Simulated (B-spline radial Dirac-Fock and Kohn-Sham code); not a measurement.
**Form factor and incoherent scattering function of Ac⁵⁰⁺**

System: actinium as Ac⁵⁰⁺, [Kr] 4d3.

The run's input, task.json:

```json
{"items": [{
  "Z": 89,
  "q": 50,
  "cfg": [[1, 0, 2], [2, 0, 2], [2, 1, 6], [3, 0, 2], [3, 1, 6], [3, 2, 10], [4, 0, 2], [4, 1, 6], [4, 2, 3]],
  "A": 227,
  "rrms": 5.6697,
  "do": ["scatter"],
  "s": [0.0, 0.05, 0.06, 0.08, 0.1, 0.12, 0.15, 0.18, 0.23, 0.28, 0.34, 0.42, 0.52, 0.64, 0.79, 0.98, 1.2, 1.48, 1.83, 2.25, 2.78, 3.42, 4.22],
  "pz": [0, 0.1, 0.14, 0.2, 0.29, 0.41, 0.58, 0.82, 1.2, 1.7, 2.4, 3.3, 4.8, 6.8, 9.6, 14.0, 19.0, 28.0, 39.0, 56.0, 79.0],
  "hv_scatter": [2000, 5000, 17479.3, 20000, 30000, 50000, 500000, 1000000]
}]}
```

Run with: `python xray_run.py task.json out`

Model: Dirac-Fock orbitals of the configuration average with a finite nucleus. Program: a B-spline atomic structure program. f₀ is the Fourier transform of the spherical electron density, S the Waller-Hartree incoherent function, and s = sin θ/λ.

| s (Å⁻¹) | f₀ | S |
| --- | --- | --- |
| 0 | 39.000 | 0.000 |
| 0.05 | 38.968 | 0.030 |
| 0.06 | 38.953 | 0.043 |
| 0.08 | 38.917 | 0.076 |
| 0.1 | 38.871 | 0.118 |
| 0.12 | 38.814 | 0.170 |
| 0.15 | 38.710 | 0.264 |
| 0.18 | 38.583 | 0.379 |
| 0.23 | 38.323 | 0.612 |
| 0.28 | 38.005 | 0.897 |
| 0.34 | 37.548 | 1.300 |
| 0.42 | 36.822 | 1.929 |
| 0.52 | 35.748 | 2.838 |
| 0.64 | 34.259 | 4.055 |
| 0.79 | 32.181 | 5.683 |
| 0.98 | 29.381 | 7.777 |
| 1.2 | 26.173 | 10.103 |
| 1.48 | 22.501 | 12.808 |
| 1.83 | 18.852 | 15.762 |
| 2.25 | 15.713 | 18.691 |
| 2.78 | 12.866 | 21.585 |
| 3.42 | 10.125 | 24.352 |
| 4.22 | 7.520 | 27.155 |

f₀ starts at the number of electrons, 39, and has fallen to half at s ≈ 1.77 Å⁻¹. The sum of ⟨r²⟩ over the electrons is 1.762 bohr².

Values without a named source are computed, but for edge energies of neutral atoms, which are taken from tables.
